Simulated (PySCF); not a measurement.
Al(H)2(F)(HOMe) (CH₆AlFO), SMILES CO.[F][AlH2] (of its parts, which are bonded in the computed structure), neutral, multiplicity 1. Atoms are numbered in the order given.

```xyz
10

Al     0.9937     0.0956     0.5282
H      1.4326    -1.3925     0.8591
H      1.9849     1.2287     0.0105
F     -0.3215     0.6501     1.4441
C     -1.3561    -0.6897    -1.0935
O     -0.0330    -0.1177    -1.1609
H     -2.0198    -0.0527    -0.4927
H     -1.2432    -1.6639    -0.6017
H     -1.7463    -0.8349    -2.1105
H     -0.0316     0.7010    -1.6801
```

Geometry: B3LYP-D3(BJ)/def2-SVP.

All values below come from PySCF with PBE0/pcSseg-1.

GIAO shieldings, no solvent; atoms listed in one row are averaged. δ = σ(ref) − σ: ¹H against TMS (σ = 31.56 ppm); ¹⁹F against CFCl3 (σ = 167.2 ppm); ¹³C against TMS (σ = 186.3 ppm); ¹⁷O against H2O (σ = 334.2 ppm), references at their B3LYP-D3(BJ)/def2-TZVP geometries, non-relativistic.

Computed chemical shifts:
```json
[
 {"nucleus": "¹H", "atoms": "H2", "count": "1", "δ (ppm)": "4.30"},
 {"nucleus": "¹H", "atoms": "H7, H8, H9", "count": "3", "δ (ppm)": "4.25"},
 {"nucleus": "¹H", "atoms": "H3", "count": "1", "δ (ppm)": "4.19"},
 {"nucleus": "¹H", "atoms": "H10", "count": "1", "δ (ppm)": "2.39"},
 {"nucleus": "¹⁹F", "atoms": "F4", "count": "1", "δ (ppm)": "-201.2"},
 {"nucleus": "¹³C", "atoms": "C5", "count": "1", "δ (ppm)": "57.9"},
 {"nucleus": "¹⁷O", "atoms": "O6", "count": "1", "δ (ppm)": "27.5"}
]
```
